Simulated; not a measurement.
A geometry relaxed with PBE0-D3(BJ)/def2-TZVP, charge 0, multiplicity 1:

```xyz
6

C     -0.9237     0.0066     0.2976
C      0.2668    -0.0125    -0.2373
N      1.3243    -0.0381    -0.8401
H     -1.4035    -0.9171     0.5904
H     -1.4311     0.9472     0.4618
H      2.1671     0.0138    -0.2723
```

Q: Write the SMILES and the bond lengths and angles.

A: `C=C=N`
Bonded distances (Å): C1–C2 1.305, C1–H4 1.081, C1–H5 1.081, C2–N3 1.217, N3–H6 1.018. Bond angles (°): C2–C1–H4 120.2, C2–C1–H5 120.2, H4–C1–H5 119.6, C1–C2–N3 174.5, C2–N3–H6 116.2.
